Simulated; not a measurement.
Species: Db I. Configuration: [Rn] 5f14 6d3 7s2.

All-electron calculation, Dirac Kohn-Sham, B86b exchange with PBE correlation, spin-unpolarised, spherical densities, finite nucleus; open shells fill j = l - 1/2 first; Fermi nuclear charge, rms radius 5.96 fm (estimated from 0.836 A^(1/3) + 0.57 fm). Program: a radial shooting solver on a logarithmic mesh with Libxc functionals.

Energy parts (eV):
total: -1080877.90
kinetic: 1445667.43
electron-nucleus: -2903736.61
Hartree: 394048.90
exchange-correlation: -16857.61

Orbitals (lengths in bohr, moments of r in powers of bohr; r(90%) holds 90 % of the orbital's charge):
orbital  occ.  eigenvalue (eV)  r(90%)
1s1/2       2        -161085.4  0.0208
2s1/2       2        -31736.73  0.0729
2p1/2       2        -30816.07  0.0621
2p3/2       4        -23243.52  0.0783
3s1/2       2        -8337.058   0.177
3p1/2       2        -7898.416   0.169
3p3/2       4        -6094.795   0.199
3d3/2       4        -5407.121   0.177
3d5/2       6        -5075.187   0.185
4s1/2       2        -2284.576   0.368
4p1/2       2        -2075.518   0.367
4p3/2       4        -1575.353   0.423
4d3/2       4        -1247.661   0.423
4d5/2       6        -1161.750   0.438
4f5/2       6        -730.2385   0.425
4f7/2       8        -705.7058   0.433
5s1/2       2        -546.2397   0.727
5p1/2       2        -456.7833   0.750
5p3/2       4        -321.6909   0.868
5d3/2       4        -191.0989   0.955
5d5/2       6        -171.4127   0.995
6s1/2       2         -82.2777    1.58
6p1/2       2         -53.8933    1.76
6p3/2       4         -31.3712    2.17
5f5/2       6         -24.0926    1.38
5f7/2       8         -20.7650    1.43
7s1/2       2          -6.1260    4.67
6d3/2       3          -3.2282    3.97
6d5/2       0          -2.1617    4.52

The highest occupied level is 6d3/2 at -3.228 eV. Summed over all electrons, <r^2> = 86.38 bohr^2, which gives a Langevin (diamagnetic) susceptibility term of -68.4 x 10^-6 cm^3/mol. The electron density at the nucleus is 1.878e+07 e/bohr^3. The density falls to 0.001 e/bohr^3 at r = 4.88 bohr.

Cost: the calculation behind this needed 0.29 s of wall time on one thread (processor not recorded).
